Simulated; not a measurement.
Starting geometry of a relaxation: TiBr3 (intended: SMILES [Br][Ti]([Br])[Br]), bond Ti1-Br2 stretched by 1.4 A.

```xyz
4

Ti    -0.0335     0.4850     0.5904
Br    -2.2801    -2.2143    -0.7369
Br     0.2603     2.1607    -1.0378
Br     2.0532    -0.4315     1.1842
```
Charge 0, spin multiplicity 2.

Calculation: PBE0/def2-TZVP, unrestricted.

After 9 energy evaluations the energy has fallen by 71.4 kcal/mol and the intended bonds are there. Against the start: Newly counted as bonds: Ti1–Br2 (3.75 → 2.34 Å). The end point (D3h): minimum.

Final geometry:
```xyz
4

Ti     0.0002     0.0002     0.0001
Br    -1.7125    -1.5425    -0.4154
Br    -0.0879     2.1340    -0.9615
Br     1.8001    -0.5918     1.3768
```

At the end point <S²> = 0.76. The multiplicity was held at 2; other spin states were not compared, and one may lie lower. Bonds are judged by distance (1.2 times the sum of covalent radii, 1.32 for bridging hydrogen, 1.5 where pieces are held stiffly; atoms across a flat four-ring of two O, N, S or halogen bridges, and doubly bridged s-block atoms, are not joined).
